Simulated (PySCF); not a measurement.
The PySCF input:
```python
from pyscf import gto, scf, dft

mol = gto.Mole()
mol.atom = '''
    Se    0.00000000    0.00000000    0.00000000
'''
mol.basis = 'pcseg-1'
mol.spin = 2
mol.verbose = 5
mol.build()

mf = dft.UKS(mol)
mf.xc = 'wb97m_v'
mf.kernel()
mf.analyze()
```

Problem. What does this run give for the dipole moment, <S^2>, number of basis functions, total energy, HOMO energy?

Solution. 
```
Property                           Value
-------------------------  -------------
dipole moment                     0.00 D
<S^2>                              2.002
number of basis functions             27
total energy               -2401.0750 Eh
HOMO energy                     -8.95 eV
```

These values belong to the state on which the SCF converged, which isn't shown to be the lowest.
